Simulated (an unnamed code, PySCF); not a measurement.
CH$_{8}$AlGeNO$_{2}$ (SMILES C[N]([GeH3])[Al]([OH])[OH]), singlet, at a GFN2-xTB geometry (such geometries of metal compounds can be far from the true shape), with bond 10-3 at 2.4 times its length. Base run: CASSCF(4,6)/STO-3G run with PySCF.

PySCF was given this input:
```python
from pyscf import gto, scf, mcscf
import numpy

mol = gto.M(
    atom='''
Ge   -1.44091363   -0.56849817    0.63599816
N    -0.26642864    0.36665733   -0.39110442
C    -0.90270098    1.26059238   -1.35158642
Al    1.53479977    0.23864218   -0.28017692
O     2.05826647   -0.82643401    0.85484245
O     2.51779231    1.13155609   -1.25226980
H    -2.32896593    0.41608329    1.36051202
H    -0.71564086   -1.44939305    1.58872332
H    -2.34389897   -1.36642337   -0.27550094
H     0.89628339    2.54092760   -2.75525558
H    -1.54432908    0.70007594   -2.04229073
H    -1.53176660    1.99962175   -0.84061609
H     2.66694935   -1.32469797    1.37935873
H     2.78035146    1.74912893   -1.91671052
''',
    basis='sto-3g',
    verbose=4,
)

mf = scf.RHF(mol)
mf.kernel()
mc = mcscf.CASSCF(mf, 6, 4)
mc.fix_spin_(ss=0.0)
mc.kernel()
occ = numpy.linalg.eigvalsh(mc.fcisolver.make_rdm1(mc.ci, mc.ncas, mc.nelecas))[::-1]
ss = mc.fcisolver.spin_square(mc.ci, mc.ncas, mc.nelecas)[0]
print('natural occupations', occ.round(4), ' <S^2>', round(ss, 4))
```

Programs used: unnamed code, PySCF; a row that names a program was run with it.

Variants of this job, named by their change:

```json
[
 {"change": "base", "ΔE vs base (mEh)": "0.000", "natural occupations": "1.98 1.30 0.70 0.02 0.00 0.00", "<S^2> of the state": "0.00", "outcome": "converged"},
 {"change": "active space = 6 electrons, 6 orbitals", "ΔE vs base (mEh)": "-", "natural occupations": "-", "<S^2> of the state": "-", "outcome": "not converged"},
 {"change": "orbitals = fixed (CASCI)", "ΔE vs base (mEh)": "30.421", "natural occupations": "2.00 1.33 0.67 0.00 0.00 0.00", "<S^2> of the state": "0.00", "outcome": "converged"},
 {"change": "active space = 2 electrons, 3 orbitals", "ΔE vs base (mEh)": "___", "natural occupations": "___", "<S^2> of the state": "0.00", "outcome": "converged"},
 {"change": "state_average = 2 states", "ΔE vs base (mEh)": "___", "natural occupations": "-", "<S^2> of the state": "-", "outcome": "converged"},
 {"change": "active space = 10 electrons, 8 orbitals", "ΔE vs base (mEh)": "-9.278", "natural occupations": "2.00 2.00 1.99 1.98 1.30 0.70 0.02 0.01", "<S^2> of the state": "0.00", "outcome": "converged"},
 {"change": "active space = 6 electrons, 8 orbitals", "ΔE vs base (mEh)": "-25.296", "natural occupations": "1.98 1.98 1.31 0.69 0.02 0.02 0.00 0.00", "<S^2> of the state": "0.00", "outcome": "converged"},
 {"change": "code = unnamed", "ΔE vs base (mEh)": "-4.433", "natural occupations": "-", "<S^2> of the state": "-", "outcome": "converged"},
 {"change": "start = MP2 natural orbitals", "ΔE vs base (mEh)": "-4.459", "natural occupations": "1.98 1.31 0.69 0.02 0.00 0.00", "<S^2> of the state": "0.00", "outcome": "converged"},
 {"change": "active space = 8 electrons, 7 orbitals", "ΔE vs base (mEh)": "-25.074", "natural occupations": "2.00 1.98 1.98 1.31 0.69 0.02 0.02", "<S^2> of the state": "0.00", "outcome": "converged"},
 {"change": "correction = SC-NEVPT2", "ΔE vs base (mEh)": "___", "natural occupations": "1.98 1.30 0.70 0.02 0.00 0.00", "<S^2> of the state": "0.00", "outcome": "converged"}
]
```

**Question.** Complete the blanks.

**Answer.** 
- active space = 2 electrons, 3 orbitals, ΔE vs base (mEh): 12.662
- active space = 2 electrons, 3 orbitals, natural occupations: 1.30 0.70 0.00
- state_average = 2 states, ΔE vs base (mEh): 32.236
- correction = SC-NEVPT2, ΔE vs base (mEh): -203.7

Active orbitals are taken around the Fermi level unless the row says otherwise; CASSCF can end in different local minima, and two programs can end on different orbitals. State-averaged rows give the lowest state.
